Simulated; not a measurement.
# Molecular dynamics of AgH16O8F

Input:

```yaml
accuracy: low
crystal:
  lattice:
    - [6.346295, 0.0, 0.0]
    - [0.0, 6.346295, 0.0]
    - [0.0, 0.0, 6.346295]
  atoms:
    - { symbol: O, position: [0.67037034, 0.34136048, 0.39331632] }
    - { symbol: H, position: [0.62992769, 0.47719517, 0.32615699] }
    - { symbol: H, position: [0.73999574, 0.38241472, 0.52950554] }
    - { symbol: O, position: [0.63571925, 0.83842069, 0.70304245] }
    - { symbol: H, position: [0.60348012, 0.83785439, 0.55192446] }
    - { symbol: H, position: [0.50605904, 0.77088352, 0.77565058] }
    - { symbol: O, position: [0.54911719, 0.19064969, 0.90875817] }
    - { symbol: H, position: [0.62836378, 0.3151429, 0.85481674] }
    - { symbol: H, position: [0.59905956, 0.07075081, 0.82066954] }
    - { symbol: O, position: [0.14730835, 0.37135408, -0.02961404] }
    - { symbol: H, position: [0.24228542, 0.50502282, -0.05660283] }
    - { symbol: H, position: [0.21205866, 0.30255012, 0.09220639] }
    - { symbol: O, position: [0.19148048, 0.95204962, 0.45482488] }
    - { symbol: H, position: [0.06957084, 0.97570535, 0.35626902] }
    - { symbol: H, position: [0.31442791, 0.88649716, 0.37996505] }
    - { symbol: O, position: [0.51901315, 0.75153728, 0.27193324] }
    - { symbol: H, position: [0.45028635, 0.72570687, 0.13012884] }
    - { symbol: H, position: [0.64006204, 0.84768427, 0.24043886] }
    - { symbol: O, position: [0.8477576, 0.02332955, 0.23054548] }
    - { symbol: H, position: [0.77368117, 0.15960791, 0.2840553] }
    - { symbol: H, position: [0.8529465, 0.0446214, 0.07740614] }
    - { symbol: O, position: [0.81033353, 0.47985422, 0.75372145] }
    - { symbol: H, position: [0.76861343, 0.63367808, 0.74364216] }
    - { symbol: H, position: [0.92974198, 0.45857262, 0.85159709] }
    - { symbol: Ag, position: [0.22110814, 0.15682363, 0.70956195] }
    - { symbol: F, position: [0.35136883, 0.68512824, 0.91701225] }
basis:
  ecutwfc: 420.0
kpoints:
  mp_grid: { grid: [1, 1, 1] }
hamiltonian:
  xc: pbesol
scf:
  occupations: { method: fermi_dirac, width: 0.02 }
  lower_state_search: "off"
md:
  timestep: 0.5
  n_steps: 300
  ensemble: nvt_langevin
  temperature: 400.0
  initial_velocities: maxwell_boltzmann
  seed: 137473
  friction: 0.02
```

Command:

```bash
$ dft run input.yaml --threads 1 --pin off --max-ram 3072MiB --backend cpu --events-out ev --progress --plain --runs-dir out
```

It starts from a partly relaxed structure (largest force component 0.34 eV/Å).

Output, in part (step lines):

```
md step     0: t =     0.00 fs  T =   384.6 K  F+E_penalty+E_count = -13063.04891538 eV  E_kin = 1.292600 eV  (9 SCF iters)
md step     1: t =     0.50 fs  T =   364.1 K  F+E_penalty+E_count = -13063.01785793 eV  E_kin = 1.223583 eV  (8 SCF iters)
md step     2: t =     1.00 fs  T =   333.7 K  F+E_penalty+E_count = -13062.93971729 eV  E_kin = 1.121454 eV  (8 SCF iters)
md step     3: t =     1.50 fs  T =   318.8 K  F+E_penalty+E_count = -13062.83951706 eV  E_kin = 1.071476 eV  (8 SCF iters)
md step     4: t =     2.00 fs  T =   306.8 K  F+E_penalty+E_count = -13062.74960769 eV  E_kin = 1.031129 eV  (8 SCF iters)
md step     5: t =     2.50 fs  T =   292.1 K  F+E_penalty+E_count = -13062.69325479 eV  E_kin = 0.981584 eV  (6 SCF iters)
md step     6: t =     3.00 fs  T =   281.7 K  F+E_penalty+E_count = -13062.68594349 eV  E_kin = 0.946826 eV  (6 SCF iters)
md step     7: t =     3.50 fs  T =   288.8 K  F+E_penalty+E_count = -13062.71161859 eV  E_kin = 0.970628 eV  (6 SCF iters)
[... lines left out ...]
md step   300: t =   150.00 fs  T =   458.5 K  F+E_penalty+E_count = -13062.73214100 eV  E_kin = 1.540945 eV  (8 SCF iters)
```

The steps, from the saved trajectory:

```json
{"time (fs)": "0.0", "T (K)": "385", "potential energy less start (eV)": "0.000"}
{"time (fs)": "5.0", "T (K)": "275", "potential energy less start (eV)": "0.353"}
{"time (fs)": "10.0", "T (K)": "198", "potential energy less start (eV)": "0.626"}
{"time (fs)": "15.0", "T (K)": "281", "potential energy less start (eV)": "0.549"}
{"time (fs)": "20.0", "T (K)": "353", "potential energy less start (eV)": "0.486"}
{"time (fs)": "25.0", "T (K)": "345", "potential energy less start (eV)": "0.672"}
{"time (fs)": "30.0", "T (K)": "303", "potential energy less start (eV)": "0.955"}
{"time (fs)": "35.0", "T (K)": "315", "potential energy less start (eV)": "0.991"}
{"time (fs)": "40.0", "T (K)": "313", "potential energy less start (eV)": "0.832"}
{"time (fs)": "45.0", "T (K)": "317", "potential energy less start (eV)": "0.809"}
{"time (fs)": "50.0", "T (K)": "286", "potential energy less start (eV)": "1.035"}
{"time (fs)": "55.0", "T (K)": "316", "potential energy less start (eV)": "1.028"}
{"time (fs)": "60.0", "T (K)": "329", "potential energy less start (eV)": "0.976"}
{"time (fs)": "65.0", "T (K)": "333", "potential energy less start (eV)": "0.738"}
{"time (fs)": "70.0", "T (K)": "289", "potential energy less start (eV)": "0.981"}
{"time (fs)": "75.0", "T (K)": "284", "potential energy less start (eV)": "1.065"}
{"time (fs)": "80.0", "T (K)": "304", "potential energy less start (eV)": "0.971"}
{"time (fs)": "85.0", "T (K)": "333", "potential energy less start (eV)": "0.817"}
{"time (fs)": "90.0", "T (K)": "354", "potential energy less start (eV)": "0.881"}
{"time (fs)": "95.0", "T (K)": "335", "potential energy less start (eV)": "0.934"}
{"time (fs)": "100.0", "T (K)": "374", "potential energy less start (eV)": "0.852"}
{"time (fs)": "105.0", "T (K)": "427", "potential energy less start (eV)": "0.701"}
{"time (fs)": "110.0", "T (K)": "392", "potential energy less start (eV)": "0.699"}
{"time (fs)": "115.0", "T (K)": "294", "potential energy less start (eV)": "0.935"}
{"time (fs)": "120.0", "T (K)": "388", "potential energy less start (eV)": "0.703"}
{"time (fs)": "125.0", "T (K)": "422", "potential energy less start (eV)": "0.539"}
{"time (fs)": "130.0", "T (K)": "406", "potential energy less start (eV)": "0.475"}
{"time (fs)": "135.0", "T (K)": "287", "potential energy less start (eV)": "0.687"}
{"time (fs)": "140.0", "T (K)": "285", "potential energy less start (eV)": "0.636"}
{"time (fs)": "145.0", "T (K)": "344", "potential energy less start (eV)": "0.519"}
{"time (fs)": "150.0", "T (K)": "459", "potential energy less start (eV)": "0.317"}
```

The run went to its last step. The mean temperature of the second half is 11 % below the set value. A run of 0.15 ps of so small a system gives no equilibrium averages. Limits of this set-up: coarse k mesh, low accuracy level.

Mean squared displacements from the first frame to the last, about the centre of mass: O 0.19 Å², H 0.20 Å², Ag 0.02 Å², F 0.31 Å².

Last frame:

```xyz
26
Lattice="6.3463 0.0000 0.0000 0.0000 6.3463 0.0000 0.0000 0.0000 6.3463" Properties=species:S:1:pos:R:3
O 4.195 1.994 2.576
H 3.469 2.539 2.281
H 4.795 2.494 3.193
O 3.670 5.124 4.417
H 3.371 4.831 3.504
H 3.010 4.821 5.133
O 3.873 1.187 5.625
H 4.315 1.876 5.050
H 3.820 0.391 4.997
O 0.915 2.007 -0.175
H 1.387 2.916 -0.096
H 1.210 1.483 0.605
O 1.431 6.719 2.282
H 0.545 6.625 1.876
H 2.038 5.917 2.078
O 3.166 4.902 1.951
H 2.794 4.443 1.069
H 4.041 5.305 1.671
O 5.326 0.008 1.297
H 4.873 0.773 1.872
H 5.026 0.406 0.455
O 5.320 3.086 4.492
H 4.735 3.857 4.821
H 5.954 2.800 5.185
Ag 1.583 0.979 4.300
F 2.093 4.174 6.205
```

Time of the run: 8.2 min on 1 thread of Arm Neoverse V1, on a shared host, peak memory 0.44 GiB.
